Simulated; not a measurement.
Reactions of CH7BO2SSi, SMILES `COB(S)O[SiH3]`.

Computed with an electronic-structure code on PBE0-D4/def2-TZVP structures; ΔE is electronic, products minus reactants. CCSD(T)/CBS adds triple-zeta CCSD(T) − MP2 to the extrapolated MP2 energy (def2 sets, frozen cores). This one scheme is used for every species. DFT in def2-TZVPP. B3LYP here is the variant with VWN-RPA as its local correlation; programs differ in this. Elements past krypton have def2 core potentials. For Cd, Ge outer-core shells are correlated without core-valence functions, which leaves a few kJ/mol of doubt a bond. Scalar relativity is left out up to krypton. Each species was taken in one conformer, which may not be the lowest.

| reaction | B3LYP-D4 (kcal/mol) | HF/CBS(def2) (kcal/mol) | B2PLYP (kcal/mol) | ωB97X-V (kcal/mol) |
| --- | --- | --- | --- | --- |
| `COB(S)O[SiH3]` + `OB(O[SiH3])O[SiH3]` → `[SiH3]OB(O[SiH3])O[SiH3]` + `COB(O)S` | -3.3 | -4.2 | -4.0 | -3.9 |
| `COB(S)O[SiH3]` + `CO[SiH](N)O` → `CO[SiH](N)O[SiH3]` + `COB(O)S` | -4.8 | -5.0 | -4.5 | -4.9 |
| `COB(S)O[SiH3]` + H–F → `COB(F)S` + silanol | -2.7 | -5.6 | -4.3 | -3.7 |
| `COB(S)O[SiH3]` + `NC(O)(O)F` → `NC(O)(F)O[SiH3]` + `COB(O)S` | 1.6 | 2.3 | 1.4 | 0.9 |
| `COB(S)O[SiH3]` + `[OH][GeH]` → `[SiH3][O][GeH]` + `COB(O)S` | -1.0 | -2.4 | -1.5 | -1.4 |
| `COB(S)O[SiH3]` + `[OH][Cd][F]` → `[F][Cd][O][SiH3]` + `COB(O)S` | -3.3 | -6.4 | -4.6 | -4.9 |
| `COB(S)O[SiH3]` + `N[SiH](O)S` → `N[SiH](O)S[SiH3]` + `COB(O)S` | 6.3 | 10.7 | 6.7 | 5.3 |

(1) Give the CCSD(T)/CBS values in the same order. (Best estimate.)

Largest T1 diagnostic: 0.017, for `[OH][Cd][F]`.

Results:

(1) Computed: -3.9, -4.7, -1.7, 1.2, -1.3, -4.1, 5.3 kcal/mol.

Wall times of runs on species here (2 to 16 atoms): PBE0-D4/def2-TZVPP single point (17 runs), 0.15 to 4.3 s each on 2 to 4 threads, plus one NVIDIA H100 GPU for 4 of the runs; PBE0-D4/def2-TZVP vibrational analysis (11 runs), 1.2 s to 2.9 min each on 2 to 4 threads, plus one NVIDIA H100 GPU for one of the runs. They ran on various AMD EPYC and Arm Neoverse processors (where recorded). Some hosts and some GPUs were shared, so the times are rough. The program was a development build.
